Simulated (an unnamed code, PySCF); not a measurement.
Reaction R1 + R2 → P1, each structure at its B3LYP-D3(BJ)/def2-TZVP stationary point, reached from a drawn start (curvature not checked).
R1, OTi (SMILES [O]=[Ti]) (charge 0, multiplicity 3):
```tsv
atom	x (Å)	y (Å)	z (Å)
Ti	-0.0091	-0.0183	-0.8060
O	0.0091	0.0183	0.8060
```
P1, H2O2Ti (SMILES [OH][Ti][OH]) (charge 0, multiplicity 3):
```xyz
5

Ti     0.04125    -0.04827    -0.30791
O      1.74212    -0.43638     0.22648
H      2.56898    -0.60240     0.67418
O     -1.72276     0.41369    -0.37062
H     -2.62949     0.67346    -0.22203
```
R2: H2O (SMILES O), charge 0, multiplicity 1.

P less R. No zero-point or thermal terms; singlets are restricted closed shells; open shells are unrestricted; no spin–orbit coupling. The spin states of the d-block species are the ones drawn and need not be the lowest.

Frozen-core correlation throughout. CBS(a, b) extrapolates the correlation energy as X⁻³ and adds the Hartree–Fock energy of set b.

Programs: the unnamed code with Gaussian orbitals; PySCF for the D3/D4 terms. Each number belongs to the level named beside it.

```json
[
 {"level": "HF/def2-SVP", "reaction energy (kcal/mol)": "-79.34"},
 {"level": "SVWN5/def2-TZVPP", "reaction energy (kcal/mol)": "-56.56"},
 {"level": "revPBE-D4/def2-TZVPP", "reaction energy (kcal/mol)": "-46.17"},
 {"level": "B3LYP/def2-TZVPP", "reaction energy (kcal/mol)": "-56.48"},
 {"level": "B3LYP-D4/def2-TZVPP", "reaction energy (kcal/mol)": "-57.08"},
 {"level": "BHLYP/def2-TZVPP", "reaction energy (kcal/mol)": "-67.71"},
 {"level": "MP2/def2-TZVPP", "reaction energy (kcal/mol)": "-52.07"},
 {"level": "CCSD/def2-QZVPP", "reaction energy (kcal/mol)": "___"},
 {"level": "CCSD(T)/CBS(def2-TZVPP, def2-QZVPP)", "reaction energy (kcal/mol)": "___"}
]
```

Question: Some entries are withheld; supply them.

Answer: 
- CCSD/def2-QZVPP, reaction energy (kcal/mol): -63.45
- CCSD(T)/CBS(def2-TZVPP, def2-QZVPP), reaction energy (kcal/mol): -57.68
